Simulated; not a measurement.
Kinetic energies: the exact non-interacting value of the Kohn-Sham orbitals and orbital-free approximations, as 100 (|E| - |E exact|)/|E exact|, negative where the magnitude is too small. Species: Rh4+ [Kr] 4d5; Cl2+ [Ne] 3s2 3p3; Sb22+ [Ar] 3d10 4s1. Method: non-relativistic Kohn-Sham, r2SCAN, spin-polarised, spherical densities, point nucleus; meta-GGA in the generalised Kohn-Sham scheme; computed with a radial shooting solver on a logarithmic mesh with Libxc functionals. Every spin shell is full or empty, so the densities are truly spherical. Functionals are evaluated on that one density, not self-consistently.

functional	Rh4+	Cl2+	Sb22+
exact (hartree)	4682.47	458.293	6100.83
Thomas-Fermi	-5.44	-7.14	-5.32
von Weizsacker	-56.87	-40.10	-56.93
TF + vW/9	-0.65	-0.49	-0.53
TF + vW/5	+3.18	+4.84	+3.29
revAPBEK	+0.35	+0.68	+0.44
Pearson	-0.93	-1.47	-0.86
LKT	+20.08	+30.16	+20.27
PG1	+15.82	+24.41	+16.05
DePristo-Kress	-0.05	+0.11	+0.05
Ernzerhof	-0.35	+0.13	-0.20

Timing: 3 timed runs behind this needed 0.19 to 0.26 s of wall time each, on one thread (processor not recorded).
